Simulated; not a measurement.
The gradient vanishes at this geometry of [YCl2]+ (point group D∞h).

```xyz
3

Y      0.0000     0.0000     0.0000
Cl     0.0000     0.0000     2.3981
Cl     0.0000     0.0000    -2.3981
```
Charge +1, spin multiplicity 1.

Q: Is this stationary point a minimum or a saddle point for PBE-D3(BJ)/def2-TZVP with def2 ECPs, restricted? Give the evidence from the Hessian.

A: Saddle of order 2, 92i, 92i cm⁻¹. Harmonic wavenumbers (cm⁻¹): 92i, 92i, 355, 427. The lowest imaginary mode moves mainly Cl2, Cl3, Y1. Stepping along it and relaxing lowers the energy by 52.0 kJ/mol: the bonds are kept, in a shape that is bent, 109° (that point against this one: Cl–Y 2.35 against 2.40 Å; sorted bond angles differing by up to 71°), and the point group is then C2v (minimum). The finite-difference Hessian keeps the D3 coordination weights fixed.
